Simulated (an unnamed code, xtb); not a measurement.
One start relaxed at several levels (xtb for GFN2-xTB, else the unnamed code in def2-TZVP; the unnamed code runs restricted): Cl2H2OSi2, drawn as O=[Si](Cl)[SiH2]Cl.

```xyz
7

Cl    -1.5903    -0.9566     1.6344
Cl    -1.7915     1.8753    -1.1544
O      1.2333     1.2526    -1.7855
Si     0.0346     0.8812    -0.9084
Si     0.2340    -0.7216     0.6343
H      1.2777    -0.3447     1.5989
H      0.6021    -1.9862    -0.0193
```
Charge 0, spin multiplicity 1.

Bonds are judged by distance (1.2 times the sum of covalent radii, 1.32 for bridging hydrogen, 1.5 where pieces are held stiffly; atoms across a flat four-ring of two O, N, S or halogen bridges, and doubly bridged s-block atoms, are not joined).

```tsv
level	first stationary point	lowering from it (kcal/mol)	final structure	point group	Cl–Si bonds (Å)	O–Si bonds (Å)	Si–Si bonds (Å)	lowest mode (cm⁻¹)	rough cost (core-s, shared machine)
GFN2-xTB	very flat minimum (lowest mode 5 cm⁻¹; its symmetry is not resolved)	0.0	same bonds	Cs	2.010 to 2.020	1.508	2.301	5	-
PBE	minimum	0.0	same bonds	Cs	2.050 to 2.061	1.535	2.360	20	100
PBE0	very flat minimum (lowest mode 18 cm⁻¹; its symmetry is not resolved)	0.0	same bonds	Cs	2.029 to 2.046	1.514	2.349	18	200
```

PBE: Another start of this set ends 15.6 kcal/mol lower at this level (Cl[Si@@H]1O[Si@@H]1Cl; Cs).
PBE0: Another start of this set ends 19.2 kcal/mol lower at this level (Cl[Si@@H]1O[Si@@H]1Cl; Cs).
